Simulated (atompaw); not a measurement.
# Pseudopotential generation for californium: PAW (atompaw), LDA (PW92), scalar-relativistic.

atompaw 4.2.0.5 input, output lines left out:

```
Cf 98
LDA-PW scalarrelativistic loggrid 2001 logderivrange -6 5 276
7 7 6 5 0 0
7 1 0
6 2 0.5
5 3 9.5
0 0 0
c
c
c
c
c
v
v
c
c
c
c
v
v
c
c
c
v
c
v
3
3.00 2.35 2.30 2.60
n
n
y
0.2
n
y
0.55
n
custom rrkj vanderbiltortho sinc
bessel
2.25
2.00
2.40
3.00
3.00
3.00
1.60
1.60
```

All-electron outer shells of the reference configuration (LDA (PW92), scalar-relativistic, ld1.x):

```
shell  level (eV)  outermost node (bohr)  outermost maximum (bohr)
   5p     -264.86                   0.37                      0.63
   5d     -129.06                   0.39                      0.71
   6s      -58.52                   0.69                      1.18
   6p      -25.88                   0.79                      1.44
   5f       -6.35                   0.38                      0.87
   7s       -4.57                   1.55                      3.17
   6d       -1.49                   0.94                      2.29
   7p       -1.08                   2.02                      4.84
```

(1) Estimate the cutoffs (Ry, on a coarse ladder) from which the occupation-weighted sum of valence levels, in a spherical-Bessel basis at the reference potential, stays within 10 and 1 mRy of its value at 400 Ry.

(2) Does the potential have ghost states?

(3) Is the overlap operator S = 1 + Σ q|β⟩⟨β| positive definite (Bessel basis up to 400 Ry)?

(4) Which valence shell sets the plane-wave cutoff?

## Answers

(1) 80 Ry and 120 Ry.

(2) No extra level below or beside the all-electron valence levels (s, p, d, f tested).

(3) Yes: its lowest eigenvalue is 0.04 (s channel).

(4) 5f: its level needs 80 Ry to come within 1 mRy, against 21 Ry for 7s.

The atompaw run behind this took 8.7 s of wall time on one thread (processor not recorded).
